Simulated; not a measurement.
Saddle point of C$_{3}$H$_{6}$AlCl$_{2}$N, closed shell (CH₃AlCl₂ ([CH3][Al]([Cl])[Cl]) + C₂H₃N (CC#N) → C₃H₆AlCl₂N ([CH3][C]([CH3])[N][Al]([Cl])[Cl]); bonds formed: C2–C6; dative contacts that become bonds: Al1–N5; bonds broken: Al1–C2), PBE0-D4/def2-TZVP structure:

| atom | x (Å) | y (Å) | z (Å) |
| --- | --- | --- | --- |
| Al1 | -0.1904 | -1.4442 | 1.0304 |
| C2 | -0.8726 | 0.4889 | 0.5713 |
| Cl3 | -1.7604 | -2.7676 | 0.5986 |
| Cl4 | 0.5783 | -1.3740 | 2.9815 |
| N5 | 1.1224 | -1.3597 | -0.3076 |
| C6 | 0.7011 | -0.2549 | -0.5393 |
| C7 | 0.9196 | 0.8986 | -1.4276 |
| H8 | -1.5431 | 0.1885 | 1.4005 |
| H9 | -1.5303 | 0.6978 | -0.2692 |
| H10 | -0.3678 | 1.3868 | 0.9199 |
| H11 | 1.1641 | 1.7900 | -0.8502 |
| H12 | 0.0281 | 1.1027 | -2.0209 |
| H13 | 1.7512 | 0.6470 | -2.0872 |

Energies are electronic, without zero-point energy. Barriers and step energies count from the start structure reached by relaxing down the imaginary mode; all methods use the PBE0-D4 structures, on which another method's saddle can fall below an end. Program: an electronic-structure code. Basis: def2-TZVPP, with def2-QZVPP for the basis limit. Cores are frozen in the correlated methods. B3LYP uses VWN-RPA correlation. Extrapolation: Hartree–Fock as exp(−7.88 √X), correlation as X^−2.97.

```csv
method,barrier (eV),step energy (eV)
SPW92,1.019,-0.266
PBE-D4,1.220,-0.015
BLYP-D4,1.421,0.100
r2SCAN-D4,1.249,0.016
B97M-V,1.409,0.034
PBE0-D4,1.334,-0.039
B3LYP-D4,?,0.067
r2SCAN0-D4,1.351,-0.014
BHLYP-D4,?,0.052
CAM-B3LYP-D4,1.587,0.038
wB97X-V,1.501,0.048
wB97M-V,1.479,0.104
B2PLYP,1.596,0.151
PBE-QIDH,?,0.049
RPA on PBE,1.435,0.157
HF,2.129,0.217
MP2,1.544,0.237
CCSD,1.666,0.186
CCSD(T),1.533,0.181
```

Task: Fill in the withheld barriers. (Judge from chemistry; the value comes from the calculation.)

Result: By the calculation: B3LYP-D4 1.510; PBE-QIDH 1.464; BHLYP-D4 1.662 eV. Each is the energy of the saddle less that of the start structure, by the same method.

For comparison, the barrier by CCSD(T) at an estimated basis limit (MP2 extrapolated from triple and quadruple zeta, plus CCSD(T) − MP2 in triple zeta) is 1.510 eV.

T1 diagnostic: at most 0.013. The start structure is not quite a true minimum (one mode of 27i cm⁻¹).

Labels in which every atom is bracketed show which atoms are joined, not bond orders.

For scale, one of the runs: CCSD(T)/def2-TZVPP, 334 basis functions, launched by `dft run in.yaml --threads 4 --pin off --events-out ev --progress --plain --max-ram 66560MiB --backend cuda --devices 0, --max-vram 37GiB`. The run took 18 s on 4 CPU threads of an AMD EPYC 7R13 and a share of one NVIDIA H100 (shared host), with 0.85 GiB of host memory at its peak.
